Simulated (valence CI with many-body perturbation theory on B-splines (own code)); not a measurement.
**Questions on Lr XXII**

Calculated by relativistic CI+MBPT: four valence electrons over a frozen Dirac-Fock core [Xe] 4f14 5d10, a basis of 8 s, 8 p, 9 d, 9 f, 6 g, 3 h, 2 i functions for each j, with the one-electron correlation potential Σ1 (screened to all orders), the two-electron term Σ2, the three-electron term Σ3, Breit, model QED; selected single and double excitations, second order for the rest (own B-spline code, finite nucleus).

No measured levels were compared; by estimate terms of the open shell hold to a few per cent of their energy, and close levels can change places; configurations with another count of f electrons can be misplaced by thousands of cm⁻¹. Core correlation moves these levels by up to 16000 cm⁻¹, and in measured spectra 5 to 20 % of such shifts remained as error; rates that hang on mixing are uncertain with them.

Levels are named by their leading jj configuration (3d3/2^4 stands for four electrons in 3d with j = 3/2), which in mixed levels can hold well under half, so a name can repeat and another be missing.

Rates and lifetimes use the calculated energies. Strong lines usually hold to 10 to 20 %, long lifetimes can be off by a factor of two.

Task: What is the ground level?

Result: (5f5/2^2 6s^2) J=4, composition 82 % 5f2 6s2 3H + 16 % 5f2 6s2 1G, g = 0.836.

Task: Name the longest-lived excited levels whose lifetime is computed, and their main decay.

Result: (5f5/2^2 6s^2) J=2 at 11487 cm⁻¹ lives 927 s, mostly by E2 to (5f5/2^2 6s^2) J=4; (5f5/2^2 6s^2) J=0 at 44303 cm⁻¹ lives 1.29 s, mostly by E2 to (5f5/2^2 6s^2) J=2; (5f5/2^2 5f7/2 6s) J=8 at 170590 cm⁻¹ lives 23.3 ms, mostly by M1 to (5f5/2^2 5f7/2 6s) J=7.

Task: Where does the other parity begin?

Result: At (5f5/2^3 6s) J=4, 111940 cm⁻¹.

Task: What is the ionisation energy?

Result: 469.29 eV; NIST lists 487 ± 25 eV (theoretical).

Task: How well does LS coupling describe the low levels?

Result: Among the lowest 20 levels the leading LS term, summed over configurations, holds 68 % on average. For single configurations the figures are 67 % in LS and 89 % in jj coupling. Terms mix most in the J = 2 level at 138590 cm⁻¹, where the leading one holds 36 %.

Timing: the run behind this needed 7.6 min of wall time on one thread of Arm Neoverse V1. The host was shared with other jobs.
